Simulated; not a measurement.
A set of 12 reactions (hydrolysis), with CCSD(T)/CBS values in kJ/mol:

```tsv
reaction	ΔE
`CC(Cl)Cl` + H₂O → `CC(O)Cl` + HCl	2.0
`O[SiH](F)CCl` + H₂O → `O[SiH](O)CCl` + H–F	43.7
`C[CH](Cl)[SnH3]` + H₂O → `C[CH](O)[SnH3]` + HCl	38.7
`[SiH3]C#C[O][GeH3]` + H₂O → `OC#C[SiH3]` + `[OH][GeH3]`	26.7
`C[CH2][Al]([CH3])[F]` + H₂O → `[CH3][Al]([F])[CH2]O` + CH₄	64.4
`[OH][AlH][CH]=S` + H₂O → `[OH][AlH][OH]` + `C=S`	-126.5
`C=N[Si](N)(N)F` + H₂O → `N[Si](N)(O)F` + `C=N`	-63.7
`CO[SiH](O)[SiH3]` + H₂O → `O[SiH](O)[SiH3]` + CH₃OH	5.6
`CB[SiH2]C` + H₂O → `CB[SiH2]O` + CH₄	-87.5
`C[CH2][Sn][Br]` + H₂O → `[OH][Sn][Br]` + `CC`	-96.1
`C[S][Sn][S]C` + H₂O → `C[S][Sn][OH]` + CH₃SH	24.8
`CCC(C)CS` + H₂O → `CCC(C)CO` + H₂S	40.1
```

Program: an electronic-structure code. Geometries: PBE0-D4/def2-TZVP. ΔE: electronic, gas phase. CCSD(T)/CBS adds triple-zeta CCSD(T) − MP2 to the extrapolated MP2 energy (def2 sets, frozen cores). This one scheme is used for every species. DFT in def2-TZVPP. B3LYP here is the variant with VWN-RPA as its local correlation; programs differ in this. def2 core potentials past Kr. For Br, Ge, Sn outer-core shells are correlated without core-valence functions, which leaves a few kJ/mol of doubt a bond. Scalar relativity is left out up to krypton. One conformer a species, not always the lowest.

(1) Give the mean, mean absolute and largest difference (level minus CCSD(T)/CBS, kJ/mol) for: PBE-D4, r2SCAN-D4, PBE0-D4, B3LYP-D4, ωB97M-V, PBE0, B3LYP, MP2/def2-TZVPP, SCS-MP2/def2-TZVPP, CCSD/def2-TZVPP, CCSD(T)/def2-TZVPP, HF/def2-QZVPP, MP2/def2-QZVPP, CCSD/CBS(def2). (Estimate.)

The largest T1 diagnostic in the set is 0.016, for `C=S` (customary mark 0.02).

CCSD(T)/CBS is a level of theory with its own doubt, and the functionals carry their triple-zeta basis error, so these figures describe this set and don't rank the functionals.

Answers

(1) The calculation gave: 
```
             level   mean  mean absolute  largest
            PBE-D4   -2.4            5.2    -12.0
         r2SCAN-D4   -6.1            6.4    -14.0
           PBE0-D4   -1.5            3.9     -7.6
          B3LYP-D4   -5.2            5.6    -13.4
           ωB97M-V   -5.1            5.3     -8.8
              PBE0   -4.7            5.1     -9.4
             B3LYP  -10.8           11.6    -19.6
    MP2/def2-TZVPP    0.1            2.1     -5.4
SCS-MP2/def2-TZVPP   -3.8            3.8     -8.1
   CCSD/def2-TZVPP   -4.9            5.2     -9.3
CCSD(T)/def2-TZVPP   -3.3            3.6     -7.5
     HF/def2-QZVPP  -12.8           13.9    -21.7
    MP2/def2-QZVPP    2.0            3.3      7.4
    CCSD/CBS(def2)   -1.6            1.8     -4.0
```

Wall-clock times of runs on species here (2 to 18 atoms): PBE-D4/def2-TZVPP single point (35 runs), 0.2 to 6.5 s each on 2 to 4 threads, plus one NVIDIA H100 GPU for 3 of the runs; r2SCAN-D4/def2-TZVPP single point (35 runs), 0.45 to 9.5 s each on 2 to 4 threads, plus one NVIDIA H100 GPU for 3 of the runs; CCSD(T)/def2-QZVPP single point (13 runs), 0.75 s to 4.8 min each on 2 to 4 threads, plus one NVIDIA H100 GPU for one of the runs; PBE0-D4/def2-TZVP vibrational analysis (26 runs), 0.8 s to 4.1 min each on 2 to 4 threads, plus one NVIDIA H100 GPU for 2 of the runs. They ran on various AMD EPYC, Arm Neoverse and Intel Xeon processors (where recorded). Some hosts and some GPUs were shared with other jobs. The program was a development build.
